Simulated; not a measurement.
Values are calculated unless marked as measured or tabulated.
Exchange energies: the exact (Fock) value of the Kohn-Sham orbitals and density-functional approximations, as 100 (|E| - |E exact|)/|E exact|, negative where the magnitude is too small. Species: Ge3+ [Ar] 3d10 4s1; Fe3+ [Ar] 3d5; Bh7+ [Rn] 5f14. Level of theory: non-relativistic Kohn-Sham, PBE, spin-polarised, spherical densities, point nucleus (a radial shooting solver on a logarithmic mesh with Libxc functionals). Every spin shell is full or empty, so the densities are truly spherical. Functionals are evaluated on that one density, not self-consistently.

[
 {"functional": "exact (hartree)", "Ge3+": "-76.6094", "Fe3+": "-53.6410", "Bh7+": "-550.254"},
 {"functional": "LDA", "Ge3+": "-5.71", "Fe3+": "-6.53", "Bh7+": "-3.34"},
 {"functional": "RPBE", "Ge3+": "+0.02", "Fe3+": "-0.07", "Bh7+": "-0.24"},
 {"functional": "WC", "Ge3+": "-0.90", "Fe3+": "-1.20", "Bh7+": "-0.56"},
 {"functional": "EV93", "Ge3+": "+0.29", "Fe3+": "+0.49", "Bh7+": "-0.57"},
 {"functional": "APBE", "Ge3+": "+0.59", "Fe3+": "+0.51", "Bh7+": "+0.18"},
 {"functional": "revTPSS", "Ge3+": "-0.64", "Fe3+": "-0.65", "Bh7+": "-0.88"},
 {"functional": "SCAN", "Ge3+": "+0.33", "Fe3+": "+0.28", "Bh7+": "-0.03"},
 {"functional": "r2SCAN", "Ge3+": "+0.08", "Fe3+": "+0.02", "Bh7+": "-0.24"},
 {"functional": "Tao-Mo", "Ge3+": "-0.50", "Fe3+": "-0.44", "Bh7+": "-0.83"}
]

Run times: 3 timed runs behind this took 0.16 to 0.36 s of wall time each, on one thread (processor not recorded).
